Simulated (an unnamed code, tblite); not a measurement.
Removing and adding an electron: Cu(AsH3)(CN) (CH₃AsCuN). The state is a singlet with charge 0. Geometry: B3LYP-D4/def2-SVP. The unnamed code, gas phase; energy differences of separate SCF runs; the oxidised species was run as a doublet alone; the reduced species was run as a doublet alone.

```xyz
7

Cu    0.563   -0.506   -0.572
As   -0.787    0.732    0.863
H    -0.171    1.730    1.820
H    -1.676    0.020    1.859
H    -1.839    1.644    0.271
C     1.626   -1.500   -1.752
N     2.284   -2.120   -2.489
```

The xTB rows come from tblite.

Estimate orbital energies and vertical ionisation energies and electron affinities at: GFN1-xTB; GFN2-xTB; PBE-D4/def2-TZVP; PBE-D4/def2-TZVPD; r2SCAN-D4/def2-TZVP; r2SCAN-D4/def2-TZVPD; PBE0-D4/def2-TZVP; PBE0-D4/def2-TZVPD.


```json
{"level": "GFN1-xTB", "−HOMO (eV)": "11.01", "vertical IE (eV)": "13.87", "−LUMO (eV)": "7.74", "vertical EA (eV)": "4.87", "HOMO–LUMO gap (eV)": "3.27", "IE − EA (eV)": "9.00", "remarks": "–"}
{"level": "GFN2-xTB", "−HOMO (eV)": "9.41", "vertical IE (eV)": "13.01", "−LUMO (eV)": "6.31", "vertical EA (eV)": "3.67", "HOMO–LUMO gap (eV)": "3.10", "IE − EA (eV)": "9.34", "remarks": "–"}
{"level": "PBE-D4/def2-TZVP", "−HOMO (eV)": "6.21", "vertical IE (eV)": "9.50", "−LUMO (eV)": "2.11", "vertical EA (eV)": "–", "HOMO–LUMO gap (eV)": "4.10", "IE − EA (eV)": "–", "remarks": "–"}
{"level": "PBE-D4/def2-TZVPD", "−HOMO (eV)": "6.25", "vertical IE (eV)": "–", "−LUMO (eV)": "2.29", "vertical EA (eV)": "0.13", "HOMO–LUMO gap (eV)": "3.96", "IE − EA (eV)": "–", "remarks": "HOMO above zero (-1 doublet)"}
{"level": "r2SCAN-D4/def2-TZVP", "−HOMO (eV)": "6.32", "vertical IE (eV)": "9.49", "−LUMO (eV)": "1.93", "vertical EA (eV)": "–", "HOMO–LUMO gap (eV)": "4.39", "IE − EA (eV)": "–", "remarks": "–"}
{"level": "r2SCAN-D4/def2-TZVPD", "−HOMO (eV)": "6.34", "vertical IE (eV)": "–", "−LUMO (eV)": "2.09", "vertical EA (eV)": "0.10", "HOMO–LUMO gap (eV)": "4.25", "IE − EA (eV)": "–", "remarks": "HOMO above zero (-1 doublet)"}
{"level": "PBE0-D4/def2-TZVP", "−HOMO (eV)": "7.65", "vertical IE (eV)": "9.68", "−LUMO (eV)": "1.27", "vertical EA (eV)": "–", "HOMO–LUMO gap (eV)": "6.38", "IE − EA (eV)": "–", "remarks": "–"}
{"level": "PBE0-D4/def2-TZVPD", "−HOMO (eV)": "7.68", "vertical IE (eV)": "–", "−LUMO (eV)": "1.50", "vertical EA (eV)": "0.00", "HOMO–LUMO gap (eV)": "6.18", "IE − EA (eV)": "–", "remarks": "HOMO above zero (-1 doublet)"}
```

   A HOMO above zero means that the electron is unbound at that level or that self-interaction error raises the level; the energy of removing that electron tells which. Raw xTB energy differences between charge states are shifted by several eV; the methods need an empirical correction for them.

Wall times with 7 atoms in the input: PBE-D4/def2-TZVP single point in the unnamed code (2 runs), 2 to 3.6 s each on 4 threads; r2SCAN-D4/def2-TZVP single point in the unnamed code (2 runs), 3.5 to 10 s each on 4 threads; PBE-D4/def2-TZVPD single point in the unnamed code (2 runs), 2.1 to 12 s each on 4 threads; PBE0-D4/def2-TZVP single point in the unnamed code (2 runs), 2.8 to 14 s each on 4 threads; PBE0-D4/def2-TZVPD single point in the unnamed code (2 runs), 3.3 to 21 s each on 4 threads; r2SCAN-D4/def2-TZVPD single point in the unnamed code (2 runs), 4.6 to 32 s each on 4 threads. They ran on Arm Neoverse V2. Each time covers all that its run computed. The hosts were shared, so the times are rough. The unnamed code was a development build.
